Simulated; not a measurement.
The nobelium ion No1.75+, 100.25 electrons, occupied as [Hg] 5f14 7s(up 0.5, down 0.5) 6p(up 3, down 2.25) (fractional occupations, a model configuration).

Calculated with a radial shooting solver on a logarithmic mesh with Libxc functionals: scalar-relativistic Kohn-Sham, PBE, spin-polarised, spherical densities, point nucleus.

Energy parts (eV):
total: -995697.91
kinetic: 1239350.57
electron-nucleus: -2582823.28
Hartree: 363333.28
exchange-correlation: -15558.47

Orbitals (lengths in bohr, moments of r in powers of bohr; r(max) is where P^2 peaks; r(90%) holds 90 % of the orbital's charge):
[
 {"orbital": "1s up", "occ.": "1", "eigenvalue (eV)": "-150492.1", "r(90%)": "0.0217", "<r>": "0.01157", "r(max)": "0.006595"},
 {"orbital": "1s down", "occ.": "1", "eigenvalue (eV)": "-150492.1", "r(90%)": "0.0217", "<r>": "0.01157", "r(max)": "0.006595"},
 {"orbital": "2s up", "occ.": "1", "eigenvalue (eV)": "-29331.45", "r(90%)": "0.0763", "<r>": "0.04856", "r(max)": "0.04071"},
 {"orbital": "2s down", "occ.": "1", "eigenvalue (eV)": "-29331.43", "r(90%)": "0.0763", "<r>": "0.04856", "r(max)": "0.04071"},
 {"orbital": "2p up", "occ.": "3", "eigenvalue (eV)": "-23269.82", "r(90%)": "0.0770", "<r>": "0.04692", "r(max)": "0.03613"},
 {"orbital": "2p down", "occ.": "3", "eigenvalue (eV)": "-23269.79", "r(90%)": "0.0770", "<r>": "0.04692", "r(max)": "0.03613"},
 {"orbital": "3s up", "occ.": "1", "eigenvalue (eV)": "-7648.233", "r(90%)": "0.185", "<r>": "0.1258", "r(max)": "0.1163"},
 {"orbital": "3s down", "occ.": "1", "eigenvalue (eV)": "-7648.217", "r(90%)": "0.185", "<r>": "0.1258", "r(max)": "0.1163"},
 {"orbital": "3p up", "occ.": "3", "eigenvalue (eV)": "-6006.675", "r(90%)": "0.199", "<r>": "0.1329", "r(max)": "0.1221"},
 {"orbital": "3p down", "occ.": "3", "eigenvalue (eV)": "-6006.657", "r(90%)": "0.199", "<r>": "0.1329", "r(max)": "0.1221"},
 {"orbital": "3d up", "occ.": "5", "eigenvalue (eV)": "-4823.185", "r(90%)": "0.188", "<r>": "0.1216", "r(max)": "0.1004"},
 {"orbital": "3d down", "occ.": "5", "eigenvalue (eV)": "-4823.167", "r(90%)": "0.188", "<r>": "0.1216", "r(max)": "0.1004"},
 {"orbital": "4s up", "occ.": "1", "eigenvalue (eV)": "-2069.476", "r(90%)": "0.385", "<r>": "0.2698", "r(max)": "0.2580"},
 {"orbital": "4s down", "occ.": "1", "eigenvalue (eV)": "-2069.445", "r(90%)": "0.385", "<r>": "0.2698", "r(max)": "0.2580"},
 {"orbital": "4p up", "occ.": "3", "eigenvalue (eV)": "-1536.765", "r(90%)": "0.426", "<r>": "0.2959", "r(max)": "0.2815"},
 {"orbital": "4p down", "occ.": "3", "eigenvalue (eV)": "-1536.732", "r(90%)": "0.426", "<r>": "0.2959", "r(max)": "0.2815"},
 {"orbital": "4d up", "occ.": "5", "eigenvalue (eV)": "-1085.663", "r(90%)": "0.450", "<r>": "0.3057", "r(max)": "0.2840"},
 {"orbital": "4d down", "occ.": "5", "eigenvalue (eV)": "-1085.628", "r(90%)": "0.450", "<r>": "0.3056", "r(max)": "0.2840"},
 {"orbital": "4f up", "occ.": "7", "eigenvalue (eV)": "-635.3422", "r(90%)": "0.451", "<r>": "0.2945", "r(max)": "0.2421"},
 {"orbital": "4f down", "occ.": "7", "eigenvalue (eV)": "-635.3094", "r(90%)": "0.451", "<r>": "0.2945", "r(max)": "0.2421"},
 {"orbital": "5s up", "occ.": "1", "eigenvalue (eV)": "-490.3125", "r(90%)": "0.767", "<r>": "0.5447", "r(max)": "0.5227"},
 {"orbital": "5s down", "occ.": "1", "eigenvalue (eV)": "-490.2478", "r(90%)": "0.767", "<r>": "0.5447", "r(max)": "0.5227"},
 {"orbital": "5p up", "occ.": "3", "eigenvalue (eV)": "-318.8530", "r(90%)": "0.882", "<r>": "0.6214", "r(max)": "0.5885"},
 {"orbital": "5p down", "occ.": "3", "eigenvalue (eV)": "-318.8001", "r(90%)": "0.882", "<r>": "0.6214", "r(max)": "0.5885"},
 {"orbital": "5d up", "occ.": "5", "eigenvalue (eV)": "-163.1012", "r(90%)": "1.04", "<r>": "0.7165", "r(max)": "0.6546"},
 {"orbital": "5d down", "occ.": "5", "eigenvalue (eV)": "-163.0217", "r(90%)": "1.04", "<r>": "0.7162", "r(max)": "0.6546"},
 {"orbital": "5f up", "occ.": "7", "eigenvalue (eV)": "-22.3800", "r(90%)": "1.66", "<r>": "1.037", "r(max)": "0.7852"},
 {"orbital": "5f down", "occ.": "7", "eigenvalue (eV)": "-22.1128", "r(90%)": "1.66", "<r>": "1.034", "r(max)": "0.7842"},
 {"orbital": "6s up", "occ.": "1", "eigenvalue (eV)": "-80.8153", "r(90%)": "1.71", "<r>": "1.200", "r(max)": "1.094"},
 {"orbital": "6s down", "occ.": "1", "eigenvalue (eV)": "-80.3540", "r(90%)": "1.71", "<r>": "1.198", "r(max)": "1.093"},
 {"orbital": "6p up", "occ.": "3", "eigenvalue (eV)": "-41.9247", "r(90%)": "2.22", "<r>": "1.535", "r(max)": "1.346"},
 {"orbital": "6p down", "occ.": "2.25", "eigenvalue (eV)": "-41.3768", "r(90%)": "2.23", "<r>": "1.537", "r(max)": "1.345"},
 {"orbital": "7s up", "occ.": "0.5", "eigenvalue (eV)": "-15.9057", "r(90%)": "4.46", "<r>": "3.104", "r(max)": "2.753"},
 {"orbital": "7s down", "occ.": "0.5", "eigenvalue (eV)": "-15.7509", "r(90%)": "4.49", "<r>": "3.122", "r(max)": "2.766"}
]

The highest occupied level is 7s down at -15.751 eV. Spin moment in Bohr magnetons: 0.75. Summed over all electrons, <r^2> = 59.11 bohr^2, which gives a Langevin (diamagnetic) susceptibility term of -46.8 x 10^-6 cm^3/mol. The density falls to 0.001 e/bohr^3 at r = 4.12 bohr.

Timing: the calculation behind this took 0.61 s of wall time on one thread (processor not recorded).
